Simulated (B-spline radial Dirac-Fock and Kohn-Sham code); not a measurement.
**Binding energies of Ra¹⁹⁺**

System: radium as Ra¹⁹⁺, 1s2 2s2 2p6 3s2 3p6 3d10 4s2 4p6 4d10 4f14 5s2 5p6 5d1; nuclear rms radius 5.7211 fm (A = 226).

These are calculated numbers from a radial finite-basis atomic code; the model is Dirac-Fock energy differences between relaxed states, corrected for Breit and QED terms. No correlation. Energies are counted from the vacuum level.

All terms are in eV, carry their sign (relaxation lowers the binding energy) and add up to the binding energy; ⟨r⟩ is the mean radius of the orbital in the initial state.

```csv
subshell,−ε (Koopmans),relaxation,Breit,self-energy,vacuum polarisation,binding energy,⟨r⟩ (bohr)
1s,105062.3,-90.21,-411.57,-285.70,66.97,104341.8,0.015
2s,19804.7,-50.22,-49.95,-45.33,10.16,19669.4,0.060
2p1/2,19055.6,-55.64,-82.44,-3.01,0.99,18915.5,0.049
2p3/2,15975.8,-50.46,-45.57,-4.03,-0.32,15875.4,0.059
3s,5294.2,-24.64,-9.78,-10.63,2.36,5251.5,0.157
3p1/2,4956.1,-26.06,-16.49,-0.96,0.25,4912.9,0.148
3p3/2,4246.3,-23.28,-8.51,-1.05,-0.10,4213.4,0.165
3d3/2,3706.8,-26.66,-7.32,0.71,-0.11,3673.4,0.143
3d5/2,3560.8,-25.72,-4.82,0.33,-0.10,3530.4,0.148
4s,1638.6,-7.25,-2.29,-2.78,0.62,1626.9,0.343
4p1/2,1486.9,-7.35,-3.88,-0.20,0.06,1475.6,0.342
4p3/2,1302.9,-6.04,-1.78,-0.22,-0.03,1294.8,0.375
4d3/2,1057.7,-6.29,-1.28,0.21,-0.03,1050.3,0.375
4d5/2,1023.0,-5.90,-0.69,0.12,-0.03,1016.5,0.385
4f5/2,702.8,-6.46,-0.08,0.17,-0.02,696.4,0.377
4f7/2,694.2,-6.24,0.18,0.14,-0.02,688.3,0.382
5s,636.8,-0.87,-0.61,-0.73,0.16,634.8,0.703
5p1/2,572.1,-0.86,-0.96,-0.04,0.01,570.2,0.726
5p3/2,524.8,-0.67,-0.43,-0.05,-0.01,523.6,0.785
5d,430.8,-0.49,-0.18,0.05,-0.01,430.1,0.862
```

For the deepest level, K (1s), the Breit terms make up -0.394 % of the binding energy, QED -0.210 % and orbital relaxation -0.086 %.

Going to the tabulated ground configuration of the next ion removes an electron from O4,5 (5d), computed at 430.1 eV. NIST lists 435 ± 4 eV as the ionisation energy of this species (theoretical), +4.86 eV from the computed value. Where a p, d or f shell is open in either ion the computed value averages over both j values and all terms, while the table refers to the lowest levels; that difference holds spin-orbit splitting (largest in heavy or highly charged ions), term energies where several electrons share open shells, and correlation, and it can reach 10 % or more.
